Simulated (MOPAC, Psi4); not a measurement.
Interaction energy of H4Si ··· F2 (SMILES [SiH4] and FF). Monomers: optimised at B3LYP-D3(BJ) (def2-TZVP), held rigid. Orientation: lowest of the rigid-body minima from ten starts at GFN2-xTB. Only R, the distance of the centres of mass, is varied, so the lowest point isn't the relaxed dimer.

Levels of theory: AM1, restricted, heats of formation (MOPAC); B3LYP/def2-TZVP, counterpoise-corrected (Psi4); SAPT0/jun-cc-pVDZ, frozen core (Psi4).

Interaction energies in kcal/mol:

| R / Å | AM1 | B3LYP/def2-TZVP |
|---|---|---|
| 3.00 | 9.16 | 2.49 |
| 3.20 | 6.16 | 1.24 |
| 3.39 | 3.22 | 0.66 |
| 3.57 | 1.48 | 0.39 |
| 3.75 | 0.69 | 0.25 |
| 3.96 | 0.35 | 0.17 |
| 4.28 | 0.16 | 0.10 |
| 4.57 | 0.08 | 0.07 |
| 5.05 | 0.03 | 0.03 |
| 5.74 | 0.00 | 0.01 |
| 6.79 | 0.00 | 0.00 |
| 8.05 | 0.00 | 0.00 |

Q: Predict the corresponding SAPT0/jun-cc-pVDZ column.

A: 3.00: 2.17; 3.20: 0.86; 3.39: 0.28; 3.57: 0.03; 3.75: -0.07; 3.96: -0.11; 4.28: -0.10; 4.57: -0.08; 5.05: -0.05; 5.74: -0.02; 6.79: -0.01; 8.05: 0.00 (kcal/mol).
